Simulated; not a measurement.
Values are calculated unless marked as measured or tabulated.
All-electron atom: Bh11+ in [Hg] 5f13 6p3 (not the ground configuration).

Level of theory: scalar-relativistic Kohn-Sham, PBE, spin-polarised, spherical densities, finite nucleus; open shells are filled with parallel spins first (spin-orbit coupling, left out, can overturn this in heavy ions); Fermi nuclear charge, rms radius 5.97 fm (estimated from 0.836 A^(1/3) + 0.57 fm) (a radial shooting solver on a logarithmic mesh with Libxc functionals).

Energy parts (hartree):
total: -41445.8738
kinetic: 52868.2634
electron-nucleus: -108053.3082
Hartree: 14357.9123
exchange-correlation: -618.7412

Orbitals (lengths in bohr, moments of r in powers of bohr):
| orbital | occ. | eigenvalue (hartree) | <1/r> |
|---|---|---|---|
| 1s up | 1 | -6249.000 | 166.8 |
| 1s down | 1 | -6248.990 | 166.8 |
| 2s up | 1 | -1249.319 | 39.42 |
| 2s down | 1 | -1249.314 | 39.42 |
| 2p up | 3 | -969.8049 | 29.47 |
| 2p down | 3 | -969.7970 | 29.47 |
| 3s up | 1 | -335.0716 | 14.21 |
| 3s down | 1 | -335.0579 | 14.21 |
| 3p up | 3 | -259.9279 | 11.50 |
| 3p down | 3 | -259.9132 | 11.50 |
| 3d up | 5 | -209.6994 | 10.43 |
| 3d down | 5 | -209.6865 | 10.43 |
| 4s up | 1 | -97.65613 | 6.230 |
| 4s down | 1 | -97.64236 | 6.229 |
| 4p up | 3 | -73.27955 | 5.193 |
| 4p down | 3 | -73.26653 | 5.193 |
| 4d up | 5 | -54.13783 | 4.663 |
| 4d down | 5 | -54.12359 | 4.664 |
| 4f up | 7 | -35.69079 | 4.315 |
| 4f down | 7 | -35.67399 | 4.315 |
| 5s up | 1 | -28.78316 | 2.930 |
| 5s down | 1 | -28.74250 | 2.931 |
| 5p up | 3 | -20.77487 | 2.439 |
| 5p down | 3 | -20.73043 | 2.440 |
| 5d up | 5 | -13.94857 | 2.076 |
| 5d down | 5 | -13.89467 | 2.081 |
| 6s up | 1 | -9.70290 | 1.344 |
| 6s down | 1 | -9.57020 | 1.352 |
| 5f up | 7 | -7.61656 | 1.643 |
| 5f down | 6 | -7.53581 | 1.654 |
| 6p up | 3 | -7.43884 | 1.103 |
| 6p down | 0 | -7.29021 | 1.103 |

The highest occupied level is 6p up at -202.42 eV. Summed over all electrons, <r^2> = 26.68 bohr^2, which gives a Langevin (diamagnetic) susceptibility term of -21.1 x 10^-6 cm^3/mol.

The run behind this took 0.42 s of wall time on one thread (processor not recorded).
